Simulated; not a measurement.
Reactions of C₃H₉BO, SMILES `CBOCC`.

Program: an electronic-structure code. Geometries: PBE0-D4/def2-TZVP. ΔE: electronic, gas phase. CCSD(T)/CBS is the MP2 limit (def2-TZVPP, def2-QZVPP) plus CCSD(T) − MP2 in def2-TZVPP, frozen cores. This one scheme is used for every species, atoms too. Functionals use def2-TZVPP. B3LYP here is the variant with VWN-RPA as its local correlation; programs differ in this. Open shells (•) are unrestricted, without spin–orbit coupling. Spin–orbit coupling would lower the free atoms: a little for B, C, O. Bonds to Mg are less sure, by a few kJ/mol each and by 10 to 20 or more in all where they break to atoms, as the def2 sets lack core-valence functions. Each species was taken in one conformer, which may not be the lowest.

```tsv
reaction	CCSD(T)/CBS(def2) (kJ/mol)
`CBOCC` + `BNC` → `BN(C)BC` + ethanol	57
`CBOCC` + H₂S → `CCOBS` + CH₄	?
`CBOCC` + `[NH2][Mg][OH]` → `C[O][Mg][NH2]` + `CBOC`	73
`CBOCC` → `CBO` + ethylene	?
`CBOCC` + H₂O → `CBOCO` + CH₄	?
`CBOCC` + `N[SiH]1C=N1` → `CB[Si]1(N)C=N1` + ethanol	161
`CBOCC` + H₂ → `BOCC` + CH₄	-17
`CBOCC` → B• + 3 C• + 9 H• + O•	5529
`CBOCC` → `BC` + acetaldehyde	240
`CBOCC` + `CNB(F)S` → `CN(C)B(F)S` + `BOCC`	73
```

Problem. Fill in the missing values. (An estimate is asked.)

Solution. The calculation gave: `CBOCC` + H₂S → `CCOBS` + CH₄: -70.8 kJ/mol; `CBOCC` → `CBO` + ethylene: +68.8 kJ/mol; `CBOCC` + H₂O → `CBOCO` + CH₄: +21.4 kJ/mol.

Largest T1 diagnostic: 0.018, for `CB[Si]1(N)C=N1`.

Wall times of runs on species here (2 to 14 atoms): PBE0-D4/def2-TZVPP single point (22 runs), 0.05 to 4.7 s each on 2 to 4 threads, plus one NVIDIA H100 GPU for one of the runs; PBE0-D4/def2-TZVP vibrational analysis (17 runs), 0.15 s to 5 min each on 2 to 4 threads. They ran on various AMD EPYC, Arm Neoverse and Intel Xeon processors (where recorded). Some hosts and some GPUs were shared, so the times are rough. The program was a development build.
